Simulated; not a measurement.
Question: Spin polarisation of the 6d5 shell in Bh. Start: [Rn] 5f14 6d(up 2.5, down 2.5) 7s2; electrons of 6d are moved from spin down to spin up, other shells keep equal spins. Method: non-relativistic Kohn-Sham, r2SCAN, spin-polarised, spherical densities, point nucleus; meta-GGA in the generalised Kohn-Sham scheme; computed with a radial shooting solver on a logarithmic mesh with Libxc functionals. Estimate the energy gained and the exchange splitting at a moment of 5 Bohr magnetons.

Answer: At moment 5 the spin-polarisation energy is -4.685 eV and the 6d exchange splitting 3.837 eV, that is 0.767 eV per Bohr magneton; E = -I m^2/4 would give I = 0.750 eV.

Of two timed runs behind this, the shorter needed 0.26 s of wall time and the longer 0.28 s, on one thread (processor not recorded).
